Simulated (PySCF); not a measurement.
Members of one series of related molecules.

All values: PBE0/def2-SVPD (PySCF) at GFN2-xTB geometries, gas phase, one conformer each. Core orbitals are frozen in the response; Δα² is half the sum of the squared differences of the principal polarisabilities.

**Question.** Rank by mean static polarisability, highest first.
A. `C(C)(C)C1CPC1`
B. `CC1CPC1`
C. `[SiH3]C1CPC1`
D. `C1CPC1`

**Answer.** A (14.14 Å³), C (12.96 Å³), B (10.67 Å³), D (8.84 Å³).

**Question.** Rank by polarisability anisotropy Δα, lowest first.
A. `C1CPC1`
B. `[CH3:1][CH:2]1[CH2:3][PH:4][CH2:5]1` with C1–C2–C3–P4 -142°, C2–C3–P4–C5 17°, C3–P4–C5–C2 -17°, C1–C2–C5–P4 142°
C. `[CH3:1][CH:2]([CH3:3])[CH:4]1[CH2:5][PH:6][CH2:7]1` with C1–C2–C4–C5 174°, C2–C4–C5–P6 -143°, C4–C5–P6–C7 17°, C5–P6–C7–C4 -17°, C2–C4–C7–P6 143°
D. `[SiH3:1][CH:2]1[CH2:3][PH:4][CH2:5]1` with Si1–C2–C3–P4 144°, C2–C3–P4–C5 -17°, C3–P4–C5–C2 17°, Si1–C2–C5–P4 -144°

**Answer.** A (1.73 Å³), B (2.88 Å³), C (4.20 Å³), D (4.64 Å³).

All values together:

| SMILES | change | formula | μ (D) | HOMO (eV) | LUMO (eV) | α (Å³) | Δα (Å³) | electrons | α per electron (Å³) |
| --- | --- | --- | --- | --- | --- | --- | --- | --- | --- |
| C1CPC1 | parent | C3H7P | 1.38 | -6.72 | 0.26 | 8.84 | 1.73 | 40 | 0.221 |
| [SiH3]C1CPC1 | H replaced by SiH3 | C3H9PSi | 0.98 | -6.61 | 0.06 | 12.96 | 4.64 | 56 | 0.231 |
| CC(C)C1CPC1 | H replaced by iPr | C6H13P | 1.48 | -6.64 | 0.38 | 14.14 | 4.20 | 64 | 0.221 |
| CC1CPC1 | H replaced by CH3 | C4H9P | 1.51 | -6.67 | 0.42 | 10.67 | 2.88 | 48 | 0.222 |

Conformers: `[SiH3:1][CH:2]1[CH2:3][PH:4][CH2:5]1` with Si1–C2–C3–P4 144°, C2–C3–P4–C5 -17°, C3–P4–C5–C2 17°, Si1–C2–C5–P4 -144°; `[CH3:1][CH:2]([CH3:3])[CH:4]1[CH2:5][PH:6][CH2:7]1` with C1–C2–C4–C5 174°, C2–C4–C5–P6 -143°, C4–C5–P6–C7 17°, C5–P6–C7–C4 -17°, C2–C4–C7–P6 143°; `[CH3:1][CH:2]1[CH2:3][PH:4][CH2:5]1` with C1–C2–C3–P4 -142°, C2–C3–P4–C5 17°, C3–P4–C5–C2 -17°, C1–C2–C5–P4 142°.

**Question.** Give the shifts from the parent, `C1CPC1`.

**Answer.** 
```csv
SMILES,change in μ (D),change in HOMO (eV),change in LUMO (eV),change in mean α (Å³)
[SiH3]C1CPC1,-0.40,+0.11,-0.20,+4.12
CC(C)C1CPC1,+0.10,+0.08,+0.12,+5.30
CC1CPC1,+0.13,+0.05,+0.16,+1.83
```

Time and hardware: 4 timed runs behind this (TDDFT PBE0/def2-SVPD; inputs of 11 to 20 atoms) took 12 to 56 s of wall time each, on one thread of Arm Neoverse V1 or Arm Neoverse V2 (where recorded). Some hosts were shared, so the times are rough.
